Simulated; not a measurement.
By single points with B3LYP-D3(BJ)/def2-SVP it is the lowest of the spin states computed. This state lies 1.04 eV below the relaxed state of multiplicity 3. The geometry has D3h symmetry (within 0.05 Å) and had no frequency check at the DFT level, so a distortion to lower symmetry isn't ruled out.

B3LYP has the VWN-RPA correlation part, as in Gaussian. 

# aza-[2]triangulene (central N), multiplicity 1 `C1=CC2=CC=CC3=CC=CC(=C1)N23` (charge 0, multiplicity 1)

All values below come from B3LYP-D3(BJ)/def2-SVP.

```json
{
 "HOMO": "-4.03 eV",
 "dipole_moment": "0.00 D",
 "LUMO": "-1.79 eV",
 "HOMO–LUMO gap": "2.24 eV",
 "total_energy": "-517.1084 Ha"
}
```

```xyz
22

C     -2.4341    -1.4056    -0.0001
C     -2.4354    -0.0194    -0.0011
C     -1.2227     0.7058    -0.0011
C     -1.2012     2.1186    -0.0021
C     -0.0002     2.8108    -0.0020
C      1.2009     2.1188    -0.0009
C      1.2226     0.7060     0.0001
C      2.4354    -0.0190     0.0012
C      2.4343    -1.4052     0.0021
C      1.2345    -2.0994     0.0020
C      0.0001    -1.4118     0.0010
C     -1.2341    -2.0996     0.0009
N      0.0000     0.0000     0.0000
H     -3.3804    -1.9521    -0.0001
H     -3.3612     0.5544    -0.0019
H     -2.1611     2.6333    -0.0029
H     -0.0003     3.9036    -0.0028
H      2.1607     2.6337    -0.0008
H      3.3611     0.5550     0.0012
H      3.3807    -1.9515     0.0030
H      1.2004    -3.1880     0.0027
H     -1.1999    -3.1882     0.0017
```
